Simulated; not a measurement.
All-electron atom: Cf34+ in [Kr] 4d10 4f14 5s2 5p2.

Method: Dirac Kohn-Sham, PBE, spin-unpolarised, spherical densities, finite nucleus; open shells fill j = l - 1/2 first; Fermi nuclear charge, rms radius 5.84 fm (estimated from 0.836 A^(1/3) + 0.57 fm); computed with a radial shooting solver on a logarithmic mesh with Libxc functionals.

Energy parts (Ry):
total: -65082.0866
kinetic: 82884.2073
electron-nucleus: -165716.9519
Hartree: 18743.9208
exchange-correlation: -993.2628

Orbitals (lengths in bohr, moments of r in powers of bohr; r(90%) holds 90 % of the orbital's charge):
| orbital | occ. | eigenvalue (Ry) | <r^4> | r(90%) | small-component weight |
|---|---|---|---|---|---|
| 1s1/2 | 2 | -10009.60 | 1.392e-07 | 0.0231 | 1.48e-01 |
| 2s1/2 | 2 | -1979.272 | 0.00001822 | 0.0814 | 3.53e-02 |
| 2p1/2 | 2 | -1918.269 | 0.00001017 | 0.0700 | 3.56e-02 |
| 2p3/2 | 4 | -1530.995 | 0.00002152 | 0.0847 | 2.92e-02 |
| 3s1/2 | 2 | -566.1358 | 0.0006431 | 0.197 | 1.23e-02 |
| 3p1/2 | 2 | -537.7468 | 0.0005367 | 0.189 | 1.23e-02 |
| 3p3/2 | 4 | -446.7281 | 0.0009232 | 0.217 | 1.04e-02 |
| 3d3/2 | 4 | -401.9118 | 0.0005725 | 0.193 | 1.03e-02 |
| 3d5/2 | 6 | -384.1093 | 0.0006657 | 0.200 | 9.83e-03 |
| 4s1/2 | 2 | -203.2874 | 0.01224 | 0.410 | 4.64e-03 |
| 4p1/2 | 2 | -190.0930 | 0.01215 | 0.410 | 4.55e-03 |
| 4p3/2 | 4 | -165.0780 | 0.01933 | 0.460 | 3.85e-03 |
| 4d3/2 | 4 | -144.1558 | 0.01900 | 0.460 | 3.64e-03 |
| 4d5/2 | 6 | -139.5889 | 0.02142 | 0.474 | 3.48e-03 |
| 4f5/2 | 6 | -112.1465 | 0.01871 | 0.462 | 3.16e-03 |
| 4f7/2 | 8 | -110.8568 | 0.01974 | 0.468 | 3.09e-03 |
| 5s1/2 | 2 | -97.34015 | 0.1509 | 0.763 | 1.89e-03 |
| 5p1/2 | 2 | -91.54312 | 0.1633 | 0.779 | 1.82e-03 |
| 5p3/2 | 0 | -83.40876 | 0.2334 | 0.851 | 1.62e-03 |

The highest occupied level is 5p1/2 at -1245.5 eV. The density falls to 0.001 e/bohr^3 at r = 1.25 bohr. The electron density at the nucleus is 1.028e+07 e/bohr^3. Summed over all electrons, <r^2> = 5.249 bohr^2, which gives a Langevin (diamagnetic) susceptibility term of -4.16 x 10^-6 cm^3/mol. For comparison, the ionisation energy in NIST's Atomic Spectra Database is 1250 eV (theoretical). In exact Kohn-Sham theory the highest level is minus the ionisation energy, but local and semilocal functionals leave it too shallow, through self-interaction and a potential that decays too fast; potentials with the right tail come closer.

Beside tabulated values, note that spin-unpolarised runs miss the spin-polarisation part of the exchange energy of open shells.

The run behind this took 0.11 s (wall time) on one thread (processor not recorded).
